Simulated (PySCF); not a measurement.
Match the calculated data to a structure.

All candidates are C7H10.

| technique | computed result |
| --- | --- |
| Rotational structure | rotational constants A, B, C: 3.978, 2.001, 1.451 GHz [GFN2-xTB] |
| Dipole | 0.79 D [PBE0/def2-SVPD] |
| UV, first state | lowest singlet excitation: 5.82 eV (213 nm, f = 0.127) [TDDFT PBE0/def2-SVPD] |
| Triplet | lowest triplet excitation (Tamm–Dancoff): 4.03 eV [TDA PBE0/def2-SVPD] |
| Polarisability | 82.0 au [PBE0/def2-SVPD] |

Gas-phase values; electronic properties from PySCF, density fitting. Levels stand in brackets. The structure is a single GFN2-xTB conformer in the gas phase; no vibrational or solvent corrections.

Question: Which candidate is it?
A. `C#C[C@@H](C)C(=C)C`
B. `C=C[C@@H](C)C1=CC1`
C. `CCC1=CC=CC1`

Answer: B. It is `C=C[C@@H](C)C1=CC1`. Numbering: `[CH2:1]=[CH:2][C@@H:3]([CH3:4])[C:5]1=[CH:6][CH2:7]1`. Its formula, C7H10, gives 3 degrees of unsaturation: 1 ring and 2 π bonds in the structure found. The optimised geometry has point group C1 and is an asymmetric top.

The others, at the same levels:
- `C#C[C@@H](C)C(=C)C` fails: its computed lowest singlet excitation is 6.60 eV (188 nm, f = 0.016) (against 5.82 eV), lowest triplet excitation (Tamm–Dancoff) is 4.31 eV (against 4.03 eV) and smallest rotational constant is 1.623 GHz (against 1.451 GHz).
- `CCC1=CC=CC1` fails: its computed lowest singlet excitation is 4.93 eV (252 nm, f = 0.131) (against 5.82 eV), lowest triplet excitation (Tamm–Dancoff) is 2.99 eV (against 4.03 eV) and static isotropic polarisability is 80.1 au (against 82.0 au).

Each candidate is one conformer, not necessarily the lowest. The conformers computed, where there is a choice (atom-mapped SMILES and torsion angles):
- `[CH2:1]=[CH:2][C@@H:3]([CH3:4])[C:5]1=[CH:6][CH2:7]1`: C1–C2–C3–C4 122°, C2–C3–C5–C6 -117°
- `[CH:1]#[C:2][C@@H:3]([CH3:4])[C:5](=[CH2:6])[CH3:7]`: C2–C3–C5–C6 -37°
- `[CH3:1][CH2:2][C:3]1=[CH:4][CH:5]=[CH:6][CH2:7]1`: C1–C2–C3–C4 -119°

Cost: 3 timed runs behind this (TDDFT PBE0/def2-SVPD; inputs of 17 atoms) took 32 to 98 s of wall time each, on one thread of Arm Neoverse V1 or Arm Neoverse V2 (where recorded). Some hosts were shared with other jobs.
